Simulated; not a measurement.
input.yaml

```yaml
crystal:
  periodic: [false, false, false]
  atoms:
    - { symbol: Si, position_ang: [0.0, 0.0, 0.0] }
    - { symbol: O, position_ang: [0.0, 0.0, 1.68] }
    - { symbol: H, position_ang: [-0.9095, -0.2814, 2.0171] }
    - { symbol: O, position_ang: [1.5842, 0.0, -0.5594] }
    - { symbol: C, position_ang: [2.3503, -1.1632, -0.836] }
    - { symbol: H, position_ang: [1.7187, -1.9052, -1.3675] }
    - { symbol: H, position_ang: [3.2179, -0.8926, -1.4733] }
    - { symbol: H, position_ang: [2.7141, -1.6023, 0.1163] }
    - { symbol: H, position_ang: [-0.6877, 1.1914, -0.4862] }
    - { symbol: O, position_ang: [-0.7913, -1.3709, -0.5594] }
    - { symbol: C, position_ang: [-1.5365, -2.2685, 0.2501] }
    - { symbol: H, position_ang: [-1.2251, -2.1576, 1.3097] }
    - { symbol: H, position_ang: [-2.6187, -2.04, 0.1571] }
    - { symbol: H, position_ang: [-1.349, -3.3106, -0.083] }
basis:
  gaussian: { orbitals: STO-3G }
hamiltonian:
  xc: pbe
  dispersion: d4
relax:
  f_tol: 0.02
  max_steps: 40
output:
  orbitals: {}
```

Command:

```bash
$ dft run input.yaml --threads 1 --pin off --max-ram 2048MiB --backend cpu --events-out ev --progress --plain --runs-dir out
```

Hardware: 1 thread of Arm Neoverse V1, with other jobs on the host.

Problem. Roughly how long does this run take, and how much memory?

Solution. 65 s, with a peak of 0.13 GiB, for 19 ionic steps.
